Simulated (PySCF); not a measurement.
PySCF job for C2H6FNSi2, SMILES N[Si@@H]1C=C[Si@@H]1F, B3LYP/def2-TZVP. The structure is a stationary point at B3LYP-D3(BJ)/def2-SVP. The structure was generated by enumeration; whether it is a known compound was not checked. One conformer was computed; it need not be the lowest.

```python
import numpy as np
from pyscf import gto, scf, dft, lo
from pyscf.data import radii
from pyscf.prop.polarizability import rks as pol

mol = gto.M(
    atom='''
    N     2.32589103   -0.20355541    0.72025246
    Si    0.64555748   -0.55690408    0.90260188
    C    -0.15140344   -1.65985370   -0.42611732
    C    -1.12387014   -0.90814935   -1.00975599
    Si   -1.04656868    0.73942317   -0.10072551
    F    -0.56543438    1.99449047   -1.04587806
    H     2.94512671   -0.15213389    1.52117826
    H     2.68214466    0.32141168   -0.07133340
    H     0.49849903   -1.05979894    2.30096230
    H     0.04809335   -2.70199506   -0.71384185
    H    -1.78127317   -1.28868404   -1.80260963
    H    -2.31911992    1.20842510    0.52575031
    ''',
    basis='def2-TZVP',
    charge=0,
    spin=0,
    max_memory=1600,
    verbose=4,
)
mf = dft.RKS(mol, xc='b3lyp').density_fit(auxbasis='def2-universal-jkfit')
mf.grids.level = 3
mf.conv_tol = 1e-10
mf.max_cycle = 100
mf.kernel()
mf.analyze()

# [left out here: the lines that compute and print the populations, bond orders and multipoles]
```

Output:

```
PySCF version 2.14.0

[INPUT] verbose = 4
[INPUT] num. atoms = 12
[INPUT] num. electrons = 62
[INPUT] charge = 0
[INPUT] spin (= nelec alpha-beta = 2S) = 0
[INPUT] symmetry False subgroup None
[INPUT] Mole.unit = angstrom
[INPUT] Symbol           X                Y                Z      unit          X                Y                Z       unit  Magmom
[INPUT]  1 N      2.325891030000  -0.203555410000   0.720252460000 AA    4.395297042283  -0.384663976074   1.361079889944 Bohr   0.0
[INPUT]  2 Si     0.645557480000  -0.556904080000   0.902601880000 AA    1.219926834864  -1.052396188853   1.705670352718 Bohr   0.0
[INPUT]  3 C     -0.151403440000  -1.659853700000  -0.426117320000 AA   -0.286111035917  -3.136668899846  -0.805245031734 Bohr   0.0
[INPUT]  4 C     -1.123870140000  -0.908149350000  -1.009755990000 AA   -2.123806764177  -1.716153551702  -1.908162273739 Bohr   0.0
[INPUT]  5 Si    -1.046568680000   0.739423170000  -0.100725510000 AA   -1.977728175748   1.397307281458  -0.190343627657 Bohr   0.0
[INPUT]  6 F     -0.565434380000   1.994490470000  -1.045878060000 AA   -1.068516119613   3.769040746355  -1.976423093091 Bohr   0.0
[INPUT]  7 H      2.945126710000  -0.152133890000   1.521178260000 AA    5.565482884041  -0.287491386365   2.874610298042 Bohr   0.0
[INPUT]  8 H      2.682144660000   0.321411680000  -0.071333400000 AA    5.068518833865   0.607380048436  -0.134800589534 Bohr   0.0
[INPUT]  9 H      0.498499030000  -1.059798940000   2.300962300000 AA    0.942026640061  -2.002729743704   4.348188569949 Bohr   0.0
[INPUT] 10 H      0.048093350000  -2.701995060000  -0.713841850000 AA    0.090883259913  -5.106030653328  -1.348965592753 Bohr   0.0
[INPUT] 11 H     -1.781273170000  -1.288684040000  -1.802609630000 AA   -3.366118444336  -2.435259896698  -3.406438510204 Bohr   0.0
[INPUT] 12 H     -2.319119920000   1.208425100000   0.525750310000 AA   -4.382501498823   2.283592481050   0.993524095805 Bohr   0.0

nuclear repulsion = 352.207355340578
[...]
MO #221 energy= 6.9359549836419    occ= 0
MO #222 energy= 6.95145417406007   occ= 0
MO #223 energy= 7.2353992152474    occ= 0
MO #224 energy= 8.31807056149091   occ= 0
MO #225 energy= 8.33060409443411   occ= 0
MO #226 energy= 8.56159028659469   occ= 0
MO #227 energy= 8.57990576199629   occ= 0
MO #228 energy= 8.73207497035436   occ= 0
MO #229 energy= 11.1283099855247   occ= 0
MO #230 energy= 11.479402702539    occ= 0
MO #231 energy= 21.8793718653878   occ= 0
MO #232 energy= 22.4785381096788   occ= 0
MO #233 energy= 31.6973022881925   occ= 0
MO #234 energy= 56.9247972411124   occ= 0
 ** Mulliken pop on meta-lowdin orthogonal AOs  **
 ** Mulliken pop  **
pop of  0 N 1s            1.99991
pop of  0 N 2s            1.32133
pop of  0 N 3s            0.00182
pop of  0 N 4s            0.00189
pop of  0 N 5s            0.00012
pop of  0 N 2px           1.37538
pop of  0 N 2py           1.69356
pop of  0 N 2pz           1.29061
pop of  0 N 3px           0.00421
pop of  0 N 3py           0.02376
pop of  0 N 3pz           0.00387
pop of  0 N 4px           0.00106
pop of  0 N 4py           0.00104
pop of  0 N 4pz           0.00058
pop of  0 N 3dxy          0.00080
pop of  0 N 3dyz          0.00139
pop of  0 N 3dz^2         0.00101
pop of  0 N 3dxz          0.00064
pop of  0 N 3dx2-y2       0.00206
pop of  0 N 4dxy          0.00015
pop of  0 N 4dyz          0.00007
pop of  0 N 4dz^2         0.00005
pop of  0 N 4dxz          0.00030
pop of  0 N 4dx2-y2       0.00032
pop of  0 N 4f-3          0.00029
pop of  0 N 4f-2          0.00019
pop of  0 N 4f-1          0.00032
pop of  0 N 4f+0          0.00004
pop of  0 N 4f+1          0.00061
pop of  0 N 4f+2          0.00041
pop of  0 N 4f+3          0.00039
pop of  1 Si 1s           1.99999
pop of  1 Si 2s           1.99965
pop of  1 Si 3s           1.04499
pop of  1 Si 4s           0.00345
pop of  1 Si 5s           0.00037
pop of  1 Si 2px          1.99985
pop of  1 Si 2py          1.99985
pop of  1 Si 2pz          1.99985
pop of  1 Si 3px          0.64181
pop of  1 Si 3py          0.79955
pop of  1 Si 3pz          0.78745
pop of  1 Si 4px          0.00653
pop of  1 Si 4py          0.00737
pop of  1 Si 4pz          0.00698
pop of  1 Si 5px          0.00171
pop of  1 Si 5py          0.00059
pop of  1 Si 5pz          0.00072
pop of  1 Si 6px          0.00017
pop of  1 Si 6py          0.00007
pop of  1 Si 6pz          0.00009
pop of  1 Si 3dxy         0.02273
pop of  1 Si 3dyz         0.00561
pop of  1 Si 3dz^2        0.00957
pop of  1 Si 3dxz         0.00494
pop of  1 Si 3dx2-y2      0.00598
pop of  1 Si 4dxy         0.00121
pop of  1 Si 4dyz         0.00213
pop of  1 Si 4dz^2        0.00265
pop of  1 Si 4dxz         0.00093
pop of  1 Si 4dx2-y2      0.00191
pop of  1 Si 4f-3         0.00111
pop of  1 Si 4f-2         0.00036
pop of  1 Si 4f-1         0.00062
pop of  1 Si 4f+0         0.00096
pop of  1 Si 4f+1         0.00041
pop of  1 Si 4f+2         0.00027
pop of  1 Si 4f+3         0.00076
pop of  2 C 1s            1.99989
pop of  2 C 2s            1.10001
pop of  2 C 3s            0.00338
pop of  2 C 4s            0.00177
pop of  2 C 5s            0.00025
pop of  2 C 2px           1.03107
pop of  2 C 2py           1.09720
pop of  2 C 2pz           1.06526
pop of  2 C 3px           0.00321
pop of  2 C 3py           0.00260
pop of  2 C 3pz           0.00371
pop of  2 C 4px           0.00102
pop of  2 C 4py           0.00068
pop of  2 C 4pz           0.00065
pop of  2 C 3dxy          0.00162
pop of  2 C 3dyz          0.00183
pop of  2 C 3dz^2         0.00075
pop of  2 C 3dxz          0.00155
pop of  2 C 3dx2-y2       0.00121
pop of  2 C 4dxy          0.00019
pop of  2 C 4dyz          0.00025
pop of  2 C 4dz^2         0.00037
pop of  2 C 4dxz          0.00033
pop of  2 C 4dx2-y2       0.00032
pop of  2 C 4f-3          0.00047
pop of  2 C 4f-2          0.00059
pop of  2 C 4f-1          0.00034
pop of  2 C 4f+0          0.00024
pop of  2 C 4f+1          0.00026
pop of  2 C 4f+2          0.00030
pop of  2 C 4f+3          0.00028
pop of  3 C 1s            1.99989
pop of  3 C 2s            1.09148
pop of  3 C 3s            0.00305
pop of  3 C 4s            0.00164
pop of  3 C 5s            0.00021
pop of  3 C 2px           1.02084
pop of  3 C 2py           1.16566
pop of  3 C 2pz           1.02876
pop of  3 C 3px           0.00307
pop of  3 C 3py           0.00299
pop of  3 C 3pz           0.00274
pop of  3 C 4px           0.00077
pop of  3 C 4py           0.00094
pop of  3 C 4pz           0.00057
pop of  3 C 3dxy          0.00085
pop of  3 C 3dyz          0.00188
pop of  3 C 3dz^2         0.00126
pop of  3 C 3dxz          0.00201
pop of  3 C 3dx2-y2       0.00125
pop of  3 C 4dxy          0.00037
pop of  3 C 4dyz          0.00031
pop of  3 C 4dz^2         0.00019
pop of  3 C 4dxz          0.00033
pop of  3 C 4dx2-y2       0.00021
pop of  3 C 4f-3          0.00040
pop of  3 C 4f-2          0.00057
pop of  3 C 4f-1          0.00022
pop of  3 C 4f+0          0.00037
pop of  3 C 4f+1          0.00045
pop of  3 C 4f+2          0.00045
pop of  3 C 4f+3          0.00013
pop of  4 Si 1s           1.99999
pop of  4 Si 2s           1.99965
pop of  4 Si 3s           1.06921
pop of  4 Si 4s           0.00572
pop of  4 Si 5s           0.00043
pop of  4 Si 2px          1.99985
pop of  4 Si 2py          1.99985
pop of  4 Si 2pz          1.99985
pop of  4 Si 3px          0.83993
pop of  4 Si 3py          0.53856
pop of  4 Si 3pz          0.66968
pop of  4 Si 4px          0.00900
pop of  4 Si 4py          0.01091
pop of  4 Si 4pz          0.00884
pop of  4 Si 5px          0.00048
pop of  4 Si 5py          0.00164
pop of  4 Si 5pz          0.00097
pop of  4 Si 6px          0.00006
pop of  4 Si 6py          0.00015
pop of  4 Si 6pz          0.00009
pop of  4 Si 3dxy         0.00997
pop of  4 Si 3dyz         0.01012
pop of  4 Si 3dz^2        0.00680
pop of  4 Si 3dxz         0.01345
pop of  4 Si 3dx2-y2      0.00932
pop of  4 Si 4dxy         0.00216
pop of  4 Si 4dyz         0.00391
pop of  4 Si 4dz^2        0.00092
pop of  4 Si 4dxz         0.00149
pop of  4 Si 4dx2-y2      0.00317
pop of  4 Si 4f-3         0.00084
pop of  4 Si 4f-2         0.00117
pop of  4 Si 4f-1         0.00071
pop of  4 Si 4f+0         0.00045
pop of  4 Si 4f+1         0.00018
pop of  4 Si 4f+2         0.00125
pop of  4 Si 4f+3         0.00044
pop of  5 F 1s            1.99996
pop of  5 F 2s            1.85081
pop of  5 F 3s            0.00189
pop of  5 F 4s            0.00054
pop of  5 F 5s            0.00005
pop of  5 F 2px           1.92354
pop of  5 F 2py           1.84327
pop of  5 F 2pz           1.87846
pop of  5 F 3px           0.00359
pop of  5 F 3py           0.00157
pop of  5 F 3pz           0.00204
pop of  5 F 4px           0.00021
pop of  5 F 4py           0.00068
pop of  5 F 4pz           0.00042
pop of  5 F 3dxy          0.00140
pop of  5 F 3dyz          0.00266
pop of  5 F 3dz^2         0.00109
pop of  5 F 3dxz          0.00078
pop of  5 F 3dx2-y2       0.00138
pop of  5 F 4dxy          0.00024
pop of  5 F 4dyz          0.00048
pop of  5 F 4dz^2         0.00017
pop of  5 F 4dxz          0.00012
pop of  5 F 4dx2-y2       0.00023
pop of  5 F 4f-3          0.00003
pop of  5 F 4f-2          0.00005
pop of  5 F 4f-1          0.00005
pop of  5 F 4f+0          0.00003
pop of  5 F 4f+1          0.00001
pop of  5 F 4f+2          0.00006
pop of  5 F 4f+3          0.00003
pop of  6 H 1s            0.74789
pop of  6 H 2s            0.00530
pop of  6 H 3s            0.00401
pop of  6 H 2px           0.00049
pop of  6 H 2py           0.00128
pop of  6 H 2pz           0.00054
pop of  7 H 1s            0.75096
pop of  7 H 2s            0.00531
pop of  7 H 3s            0.00400
pop of  7 H 2px           0.00032
pop of  7 H 2py           0.00135
pop of  7 H 2pz           0.00054
pop of  8 H 1s            1.10466
pop of  8 H 2s            0.00297
pop of  8 H 3s            0.00067
pop of  8 H 2px           0.00012
pop of  8 H 2py           0.00051
pop of  8 H 2pz           0.00321
pop of  9 H 1s            0.87556
pop of  9 H 2s            0.00472
pop of  9 H 3s            0.00273
pop of  9 H 2px           0.00011
pop of  9 H 2py           0.00070
pop of  9 H 2pz           0.00014
pop of  10 H 1s           0.87339
pop of  10 H 2s           0.00471
pop of  10 H 3s           0.00275
pop of  10 H 2px          0.00032
pop of  10 H 2py          0.00020
pop of  10 H 2pz          0.00044
pop of  11 H 1s           1.10721
pop of  11 H 2s           0.00355
pop of  11 H 3s           0.00105
pop of  11 H 2px          0.00309
pop of  11 H 2py          0.00068
pop of  11 H 2pz          0.00067
 [note: PySCF takes these on meta-Lowdin orbitals]
 ** Mulliken atomic charges  **
charge of    0N =     -0.72818
charge of    1Si =      0.63684
charge of    2C =     -0.32160
charge of    3C =     -0.33389
charge of    4Si =      0.77880
charge of    5F =     -0.51583
charge of    6H =      0.24050
charge of    7H =      0.23752
charge of    8H =     -0.11214
charge of    9H =      0.11605
charge of   10H =      0.11819
charge of   11H =     -0.11625
Dipole moment(X, Y, Z, Debye):  1.01589, -1.12681,  0.74639
Mulliken charges [-0.6179  0.3395 -0.19   -0.2279  0.491  -0.3505  0.2305  0.2319 -0.0574
  0.1114  0.1138 -0.0741] spin [0. 0. 0. 0. 0. 0. 0. 0. 0. 0. 0. 0.]
lowdin charges [-0.2643  0.1554 -0.237  -0.2536  0.1743 -0.0456  0.1571  0.1573 -0.0369
  0.1212  0.1218 -0.0498] spin [0. 0. 0. 0. 0. 0. 0. 0. 0. 0. 0. 0.]
meta_lowdin charges [-0.7282  0.6368 -0.3216 -0.3339  0.7788 -0.5158  0.2405  0.2375 -0.1121
  0.116   0.1182 -0.1163] spin [0. 0. 0. 0. 0. 0. 0. 0. 0. 0. 0. 0.]
IAO charges [-0.852   0.7732 -0.4017 -0.4181  0.9018 -0.5479  0.2735  0.2708 -0.1402
  0.1444  0.1468 -0.1504] spin [0. 0. 0. 0. 0. 0. 0. 0. 0. 0. 0. 0.]
bond order N1-Si2: Mayer 1.135, Wiberg (Lowdin) 1.550
bond order Si2-C3: Mayer 0.868, Wiberg (Lowdin) 1.066
bond order Si2-C4: Mayer 0.100, Wiberg (Lowdin) 0.381
bond order C3-C4: Mayer 1.796, Wiberg (Lowdin) 2.032
bond order Si2-Si5: Mayer 0.906, Wiberg (Lowdin) 0.965
bond order C3-Si5: Mayer 0.093, Wiberg (Lowdin) 0.415
bond order C4-Si5: Mayer 0.956, Wiberg (Lowdin) 1.109
bond order Si5-F6: Mayer 1.022, Wiberg (Lowdin) 1.649
bond order N1-H7: Mayer 0.922, Wiberg (Lowdin) 0.957
bond order N1-H8: Mayer 0.919, Wiberg (Lowdin) 0.958
bond order Si2-H9: Mayer 0.928, Wiberg (Lowdin) 0.902
bond order C3-H10: Mayer 0.927, Wiberg (Lowdin) 0.869
bond order C4-H10: Mayer 0.001, Wiberg (Lowdin) 0.104
bond order C3-H11: Mayer -0.001, Wiberg (Lowdin) 0.104
bond order C4-H11: Mayer 0.929, Wiberg (Lowdin) 0.870
bond order Si5-H12: Mayer 0.903, Wiberg (Lowdin) 0.921
dipole / D [ 1.0159 -1.1268  0.7464] traceless quadrupole (Buckingham) / D A [[ 6.0854  4.0322  3.3845]
 [ 4.0322 -5.8128  4.6728]
 [ 3.3845  4.6728 -0.2726]]
ESP charges [-0.9087  0.4439 -0.2382 -0.1389  0.2361 -0.2303  0.3628  0.377  -0.0962
  0.1328  0.1176 -0.0578]
Isotropic polarizability 79.673859275
Polarizability anisotropy 12.4371677124
 [note: both in bohr^3. PySCF forms this anisotropy from the diagonal elements alone, so it depends on the axes; the off-diagonal elements here (xy -9.20, xz 12.40, yz 1.13) make the true, rotation-invariant anisotropy much larger]
```

The calculation finished and met its thresholds.
